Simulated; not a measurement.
The numbers below are computed, except where a source is named.
Bh II, configuration [Rn] 5f14 6d3 7s2 6f1 (not the ground configuration).

Level of theory: Dirac Kohn-Sham, exchange-only PBE, spin-unpolarised, spherical densities, point nucleus; open shells fill j = l - 1/2 first (a radial shooting solver on a logarithmic mesh with Libxc functionals).

Energy parts (eV):
part                   energy
total             -1139551.14
kinetic            1575160.94
electron-nucleus  -3107932.53
Hartree             410497.10
exchange            -17276.65

Orbitals (lengths in bohr, moments of r in powers of bohr):
orbital  occ.  eigenvalue (eV)   <1/r>
1s1/2       2        -170182.8   169.7
2s1/2       2        -33834.05   44.62
2p1/2       2        -32732.93   44.30
2p3/2       4        -24312.21   27.21
3s1/2       2        -8946.534   15.74
3p1/2       2        -8456.022   15.57
3p3/2       4        -6440.362   11.02
3d3/2       4        -5731.545   10.92
3d5/2       6        -5369.374   10.19
4s1/2       2        -2492.014   6.704
4p1/2       2        -2263.736   6.564
4p3/2       4        -1700.230   5.014
4d3/2       4        -1360.478   4.845
4d5/2       6        -1265.657   4.584
4f5/2       6        -818.4964   4.362
4f7/2       8        -791.1641   4.264
5s1/2       2        -621.9275   3.071
5p1/2       2        -524.5041   2.947
5p3/2       4        -369.5455   2.345
5d3/2       4        -232.1467   2.134
5d5/2       6        -209.8189   2.026
6s1/2       2        -112.2195   1.315
6p1/2       2         -80.3439   1.191
5f5/2       6         -52.4884   1.596
6p3/2       4         -52.3094  0.9351
5f7/2       8         -48.4042   1.552
7s1/2       2         -18.7253  0.4922
6d3/2       3         -18.6476  0.6720
6d5/2       0         -16.6425  0.6277
7p1/2       0         -12.2305  0.4064
7p3/2       0          -9.1582  0.3276
7d3/2       0          -3.9692  0.2027
7d5/2       0          -3.7932  0.1947
6f5/2       1          -2.1565  0.1479
6f7/2       0          -2.1502  0.1469

The highest occupied level is 6f5/2 at -2.156 eV. The configuration is held as typed, so some empty levels lie below it. Summed over all electrons, <r^2> = 140.4 bohr^2, which gives a Langevin (diamagnetic) susceptibility term of -111 x 10^-6 cm^3/mol. The density falls to 0.001 e/bohr^3 at r = 4.37 bohr.

The calculation behind this took 0.24 s of wall time on one thread (processor not recorded).
